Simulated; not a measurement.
All-electron atom: Ba+ in [Xe] 6s1 (the NIST ground configuration).

Calculated with a radial shooting solver on a logarithmic mesh with Libxc functionals: scalar-relativistic Kohn-Sham, LDA (Slater exchange, VWN5 correlation), spin-polarised, spherical densities, finite nucleus; open shells are filled with parallel spins first (spin-orbit coupling, left out, can overturn this in heavy ions); Fermi nuclear charge, rms radius 4.8378 fm.

Energy parts (hartree):
part                       energy
total                  -8128.8035
kinetic                 8578.4385
electron-nucleus      -19663.0517
Hartree                 3146.8663
exchange-correlation    -191.0566

Orbitals (lengths in bohr, moments of r in powers of bohr; <r^-3> diverges for s and p1/2):
orbital  occ.  eigenvalue (hartree)      <r>  <r^-3>
1s up       1             -1367.915  0.02560       -
1s down     1             -1367.914  0.02560       -
2s up       1             -216.4358   0.1098       -
2s down     1             -216.4355   0.1098       -
2p up       3             -194.2193  0.09622    7019
2p down     3             -194.2190  0.09622    7019
3s up       1             -45.83682   0.2924       -
3s down     1             -45.83650   0.2924       -
3p up       3             -38.71172   0.2903    1379
3p down     3             -38.71140   0.2903    1379
3d up       5             -28.32977   0.2667   189.8
3d down     5             -28.32947   0.2667   189.8
4s up       1              -9.15154   0.6743       -
4s down     1              -9.15091   0.6742       -
4p up       3              -6.85040   0.7160   290.5
4p down     3              -6.84970   0.7160   290.5
4d up       5              -3.50743   0.8010   32.04
4d down     5              -3.50654   0.8009   32.05
5s up       1              -1.45343    1.634       -
5s down     1              -1.45104    1.632       -
5p up       3              -0.90126    1.916   39.82
5p down     3              -0.89711    1.906   40.15
6s up       1              -0.29643    4.251       -
6s down     0              -0.27329    4.297       -
5d up       0              -0.27263    3.122   1.873
5d down     0              -0.25728    3.063   1.997
6p up       0              -0.19549    5.226   4.884
6p down     0              -0.17615    5.420   4.367
7s up       0              -0.09538    8.973       -
7s down     0              -0.09077    9.260       -

The highest occupied level is 6s up at -8.066 eV. The electron density at the nucleus is 3.33e+05 e/bohr^3 (large components only). The density falls to 0.001 e/bohr^3 at r = 4.71 bohr. Spin moment in Bohr magnetons: 1. The spin density at the nucleus is 17.50 e/bohr^3 (1s 0.07, 2s 0.01, 3s -0.01, 4s -0.02, 5s -0.25, 6s 17.69). Summed over all electrons, <r^2> = 64.75 bohr^2, which gives a Langevin (diamagnetic) susceptibility term of -51.3 x 10^-6 cm^3/mol.

The calculation behind this took 6.2 s on one thread (processor not recorded).
